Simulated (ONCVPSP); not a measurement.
**PW91 ONCV dataset for vanadium, scalar-relativistic all-electron reference.**

```
Element                 : vanadium (V)
Generator               : ONCVPSP 4.0.1
Type                    : optimised norm-conserving Vanderbilt (ONCV)
Functional              : PW91
Relativity              : scalar-relativistic
Frozen core             : [Ar]
Valence charge          : 5
Reference configuration : 3d3 4s1.5 4p0.5
Partial waves           : 4s: rc 2.45 bohr, ncon 3, nbas 8, qcut 2.6 1/bohr, 1 projector; 4p: rc 3.25 bohr, ncon 4, nbas 7, qcut 2.2 1/bohr, 2 projectors, debl 3.4 Ha; 3d: rc 1.80 bohr, ncon 4, nbas 9, qcut 7.7 1/bohr, 2 projectors, debl 1.4 Ha
Local potential         : polynomial inside 1.10 bohr (lpopt 4, dvloc0 -1 Ha)
Core correction         : none
```

All-electron outer shells of the reference configuration (PW91, scalar-relativistic, ld1.x):

```tsv
shell	level (eV)	outermost node (bohr)	outermost maximum (bohr)
3s	-70.98	0.38	0.82
3p	-44.82	0.35	0.84
3d	-5.92	–	0.90
4s	-5.19	1.17	2.72
4p	-1.82	1.30	3.59
```

Calculated quality:

```json
{"Cutoffs needed": "25 Ha and 29 Ha (the cutoffs (Ha) at which the residual kinetic energy of the hardest occupied pseudo-wave falls to 1 and 0.1 mHa per electron)", "Ghost test": "ghosts flagged at negative energy: s at -83.7 eV; GHOST(+) flagged for p at 83.8 eV; a true bound ghost makes a file unfit for plane-wave use", "Configuration tests": "1 of 4 tests not solved or not reliable"}
```

Generation and tests took about 4.3 s on one core of a shared server CPU.
